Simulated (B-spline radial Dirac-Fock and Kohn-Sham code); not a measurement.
## Auger decay of the 4f5/2 hole in Rf⁺

System: Rf⁺, configuration [Rn] 5f14 6d1 7s2 (predicted ground configuration).

Method: independent-particle radiative and Coulomb Auger rates from relativistic LDA hole-state orbitals, with Dirac-Fock energies. Computed with a B-spline atomic structure program. Kinetic energies are configuration averages from the vacuum level; the two-hole energies are estimated from single-hole states.

```tsv
transition	kinetic energy (eV)	width (meV)	share (%)
N6-O3O3	22.14	5.06	0.5
N6-O2O4	37.11	14.4	1.3
N6-O2O5	52.97	40.5	3.6
N6-O1O6	117.8	86.2	7.8
N6-O1O7	120.9	21.3	1.9
N6-O2P1	149.9	6.52	0.6
N6-O3O4	159.6	41.5	3.7
N6-O3O5	179.8	27.6	2.5
N6-O2P3	205.4	5.20	0.5
N6-O2O6	211.4	80.7	7.3
N6-O2O7	213.8	16.9	1.5
N6-O4O4	296.8	3.71	0.3
N6-O4O5	315.1	10.7	1.0
N6-O3O6	335.4	120	10.8
N6-O3O7	338.9	6.50	0.6
N6-O4O6	474.1	107	9.6
N6-O4O7	475.4	9.64	0.9
N6-O5O6	491.0	161	14.5
N6-O5O7	495.2	3.85	0.3
N6-O6P1	585.7	14.5	1.3
N6-O6P2	618.2	13.5	1.2
N6-O6P3	640.8	17.4	1.6
N6-O6O6	648.1	100	9.0
N6-O6O7	650.6	163	14.7
```

The listed channels hold 97 % of the non-radiative rate. Summed by principal shells, of 1.11 eV in all: NOO 92.2 %, NOP 7.4 %, NOQ 0.3 %.
